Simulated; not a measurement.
The same hydrolysis along the group B, Ga, In.

Isolated molecules relaxed with PBE0-D4/def2-TZVP; ΔE leaves out vibrations. CCSD(T)/CBS is the MP2 limit (def2-TZVPP, def2-QZVPP) plus CCSD(T) − MP2 in def2-TZVPP, frozen cores. Small cases extrapolate CCSD(T) itself. Functionals use def2-TZVPP. def2 core potentials past Kr. For Ga, In outer-core shells are correlated without core-valence functions, which leaves a few kJ/mol of doubt a bond. Scalar relativity is left out up to krypton. One conformer a species, not always the lowest.

```tsv
reaction	MP2/CBS(def2) (kJ/mol)	B2PLYP (kJ/mol)	r2SCAN-D4 (kJ/mol)
`COB(S)Cl` + H₂O → `COB(O)S` + HCl	-28	-38	-36
`C[O][Ga]([SH])[Cl]` + H₂O → `C[O][Ga]([OH])[SH]` + HCl	66	60	63
`C[O][In]([SH])[Cl]` + H₂O → `C[O][In]([OH])[SH]` + HCl	95	90	93
```

(1) Give the CCSD(T)/CBS values in the same order. (An estimate is asked.)

Largest T1 diagnostic: 0.016, for `C[O][In]([OH])[SH]`.

Extrapolated directly: `COB(S)Cl` + H₂O → `COB(O)S` + HCl.

Answers

(1) The calculation gave: -34, 64, 93 kJ/mol.

Wall times of runs on species here (2 to 10 atoms): PBE0-D4/def2-TZVPP single point (8 runs), 0.2 to 6 s each; PBE0-D4/def2-TZVP vibrational analysis (4 runs), 0.8 s to 2.9 min each. They ran on 2 to 4 threads of AMD EPYC 7R13 or Arm Neoverse V2 (where recorded). Some hosts were shared with other jobs. The program was a development build.
